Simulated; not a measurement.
One change: `CC(C)[O][GaH][Cl]` becomes `CC(C)[O][SnH2][F]`.

PBE0-D4/def2-TZVP geometries, multiplicity 1. Each molecule was computed in one conformer, which needn't be the lowest.

Elements past krypton have def2 core potentials. Scalar relativity is left out up to krypton.

```tsv
property	`CC(C)[O][GaH][Cl]`
LUMO energy (PBE/def2-TZVPP) / eV	-1.83
HOMO–LUMO gap (B3LYP/def2-TZVPP) / eV	6.60
size of the dipole moment (B3LYP/def2-TZVPP) / D	0.96
HOMO–LUMO gap (ωB97M-V/def2-TZVPP) / eV	11.09
HOMO–LUMO gap (PBE/def2-TZVPP) / eV	4.87
LUMO energy (ωB97M-V/def2-TZVPP) / eV	0.65
```

**Question.** What does the change do to each property? (Best estimate.)

**Answer.** Computed: 
```json
{"property": "LUMO energy (PBE/def2-TZVPP) / eV", "`CC(C)[O][SnH2][F]`": "-1.46", "shift": "0.37"}
{"property": "HOMO–LUMO gap (B3LYP/def2-TZVPP) / eV", "`CC(C)[O][SnH2][F]`": "6.88", "shift": "0.28"}
{"property": "size of the dipole moment (B3LYP/def2-TZVPP) / D", "`CC(C)[O][SnH2][F]`": "2.32", "shift": "1.36"}
{"property": "HOMO–LUMO gap (ωB97M-V/def2-TZVPP) / eV", "`CC(C)[O][SnH2][F]`": "11.43", "shift": "0.34"}
{"property": "HOMO–LUMO gap (PBE/def2-TZVPP) / eV", "`CC(C)[O][SnH2][F]`": "4.96", "shift": "0.09"}
{"property": "LUMO energy (ωB97M-V/def2-TZVPP) / eV", "`CC(C)[O][SnH2][F]`": "1.07", "shift": "0.42"}
```

With PBE0 the HOMO rises by 0.19 eV and the LUMO rises by 0.55 eV, so the gap widens by about 0.36 eV. PBE moves the HOMO by 0.28 eV and ωB97M-V by 0.09 eV. Dipoles are sizes alone; their direction can turn.

B3LYP here is the variant with VWN-RPA as its local correlation; programs differ in this.

Positive LUMOs are unbound, so they and the gaps depend on the basis.

Wall-clock times of runs on species here (14 to 15 atoms): PBE0-D4/def2-TZVPP single point (2 runs), 8.5 to 9.5 s each; wB97M-V/def2-TZVPP single point (2 runs), 12 to 13 s each; PBE0-D4/def2-TZVP relaxation (2 runs), 43 to 78 s each. They ran on one NVIDIA H100 GPU, with 2 threads of AMD EPYC 7R13. The hosts and some GPUs were shared, so the times are rough. The program was a development build.
